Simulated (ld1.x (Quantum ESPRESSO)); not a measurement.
**Pseudopotential generation for silver (Ag): RRKJ, PBE, scalar-relativistic.**

| Quantity | Value |
| --- | --- |
| Element | silver |
| Generator | ld1.x (Quantum ESPRESSO) 7.5 |
| Type | norm-conserving RRKJ (Kleinman–Bylander form) |
| Functional | PBE |
| Relativity | scalar-relativistic |
| Frozen core | [Kr] |
| Valence charge | 11 |
| Reference configuration | 4d10 5s0 5p0 (charge +1) |
| Partial waves | 5p (bound, empty): rc 2.25 bohr; 4d (bound): rc 2.00 bohr; 5s (bound, empty): rc 1.85 bohr |
| Local potential | the s channel |
| Core correction | none |
| rho0 | 0.001 |

**Question.** Estimate the cutoffs (Ry, on a coarse ladder) from which the occupation-weighted sum of valence levels, in a spherical-Bessel basis at the reference potential, stays within 10 and 1 mRy of its value at 400 Ry.

**Answer.** 40 Ry and 60 Ry.

**Question.** What does a ghost test show?

**Answer.** No extra level below or beside the all-electron valence levels (p, d, s, f tested).

**Question.** Tests: 4d10 5s1 5p0; 4d9 5s0 5p0; 4d8 5s0 5p0; 4d10 5s0.5 5p0; 4d9 5s2 5p0; 4d7 5s0 5p0; 4d10 5s0 5p1. Which has the largest error in its energy relative to the reference configuration, and how large is it?

**Answer.** 4d7 5s0 5p0, with -1062 meV (all-electron minus pseudo) on +110.02 eV.

Timing: the calculation behind this needed 1.9 s of wall time on one thread (processor not recorded).
